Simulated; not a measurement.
Po XXXII, 53 electrons, occupied as [Kr] 4d10 4f7 (the NIST ground configuration).

Calculated with a radial shooting solver on a logarithmic mesh with Libxc functionals: scalar-relativistic Kohn-Sham, exchange-only LDA, spin-polarised, spherical densities, point nucleus; open shells are filled with parallel spins first (spin-orbit coupling, left out, can overturn this in heavy ions).

Energy parts (Ry):
part                    energy
total              -43385.2127
kinetic             49536.2362
electron-nucleus  -104440.6184
Hartree             12204.2969
exchange             -685.1274

Orbitals (lengths in bohr, moments of r in powers of bohr; r(90%) holds 90 % of the orbital's charge):
orbital	occ.	eigenvalue (Ry)	r(90%)	<r^4>	<r>	<r^2>
1s up	1	-6929.707	0.0285	3.134e-07	0.01554	0.0003355
1s down	1	-6929.710	0.0285	3.134e-07	0.01554	0.0003355
2s up	1	-1314.724	0.102	0.00004478	0.06539	0.005075
2s down	1	-1314.684	0.102	0.00004477	0.06539	0.005074
2p up	3	-1133.066	0.0975	0.00003779	0.05969	0.004360
2p down	3	-1133.034	0.0975	0.00003777	0.05968	0.004360
3s up	1	-377.7486	0.247	0.001584	0.1685	0.03247
3s down	1	-377.0708	0.247	0.001578	0.1683	0.03240
3p up	3	-325.9954	0.255	0.001780	0.1707	0.03378
3p down	3	-325.3020	0.255	0.001771	0.1705	0.03370
3d up	5	-274.9947	0.239	0.001358	0.1547	0.02795
3d down	5	-274.4506	0.239	0.001348	0.1544	0.02785
4s up	1	-142.3963	0.510	0.02948	0.3582	0.1445
4s down	1	-141.4064	0.511	0.02966	0.3588	0.1449
4p up	3	-124.6548	0.543	0.03742	0.3778	0.1616
4p down	3	-123.7159	0.544	0.03771	0.3785	0.1622
4d up	5	-105.0892	0.565	0.04318	0.3853	0.1700
4d down	5	-104.1640	0.567	0.04368	0.3863	0.1709
4f up	7	-84.43528	0.561	0.04061	0.3699	0.1571
4f down	0	-83.40391	0.564	0.04153	0.3715	0.1586

The highest occupied level is 4f up at -1148.8 eV. Spin moment in Bohr magnetons: 7. For comparison, the ionisation energy in NIST's Atomic Spectra Database is 1180 eV (theoretical). In exact Kohn-Sham theory the highest level is minus the ionisation energy; the functional's error, spin-orbit coupling or QED terms that a run lacks, the filling of open shells and the uncertainty of a tabulated value can all part the two. The density falls to 0.001 e/bohr^3 at r = 1.15 bohr. Summed over all electrons, <r^2> = 4.648 bohr^2, which gives a Langevin (diamagnetic) susceptibility term of -3.68 x 10^-6 cm^3/mol.

Run time: the run behind this took 0.22 s on one thread (processor not recorded).
